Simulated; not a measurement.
`C=N[SiH2]Cl` + `N[SiH3]` → `C=N[SiH2]N[SiH3]` + HCl  (ligand exchange at the Si–Cl bond)

Gas-phase electronic energies from the program, PBE0-D4/def2-TZVP geometries. CBS: MP2 limit from def2 TZ/QZ plus the TZ coupled-cluster correction, frozen cores. This one scheme is used for every species. Functionals use def2-TZVPP. Each species was taken in one conformer, which may not be the lowest.

```
           level  ΔE (kJ/mol)
       revPBE-D4         43.5
         BLYP-D4         41.5
          B97M-V         43.8
        BHLYP-D4         40.0
             PBE         49.9
     HF/def2-SVP         45.0
CCSD(T)/def2-SVP         34.0
   HF/def2-QZVPP         44.3
```

**Question.** What does CCSD(T)/CBS give? (An estimate is asked.)

**Answer.** Computed: +39.3 kJ/mol. The listed levels differ from it by 4.2, 2.2, 4.5, 0.7, 10.6, 5.7, -5.3, 5.0 kJ/mol.

**Question.** What do rigid-rotor, harmonic-oscillator terms from PBE0-D4/def2-TZVP frequencies (298.15 K, 1 bar) make of the CCSD(T)/CBS value? (Best estimate.)

**Answer.** The calculation gave: ΔZPE = -9.7 kJ/mol, ΔH = +32.3 kJ/mol, ΔS = -10 J/(mol·K), ΔG = +35.2 kJ/mol. Modes under 50 cm⁻¹ make the entropy rough.

Largest T1 diagnostic among the species: 0.012.

The D4 term adds −6.2 kJ/mol with B3LYP and −3.9 kJ/mol with PBE0; it sums over pairs of atoms, weighted by their polarisabilities, and B3LYP, whose exchange is more repulsive, gets the larger term. At CCSD(T), def2-SVP lies −5.4 kJ/mol from the extrapolated value and def2-TZVPP −4.0 kJ/mol.

B3LYP here is the variant with VWN-RPA as its local correlation; programs differ in this.

CCSD(T)/CBS has its own doubt, a few kJ/mol and more with outer-core shells, so smaller differences from it don't rank the levels.

Wall times of runs on species here (2 to 13 atoms): CCSD(T)/def2-SVP single point (4 runs), 0.1 to 6 s each; revPBE-D4/def2-TZVPP single point (4 runs), 0.2 to 2.5 s each; PBE0-D4/def2-TZVPP single point (4 runs), 0.2 to 4.4 s each; PBE0-D4/def2-TZVP relaxation (4 runs), 0.65 to 82 s each; MP2/def2-QZVPP single point (2 runs), 20 to 33 s each; PBE0-D4/def2-TZVP vibrational analysis (4 runs), 1.5 s to 3.5 min each. They ran on 2 to 4 threads of various Arm Neoverse and Intel Xeon processors (where recorded). Some hosts were shared, and the program was a development build.
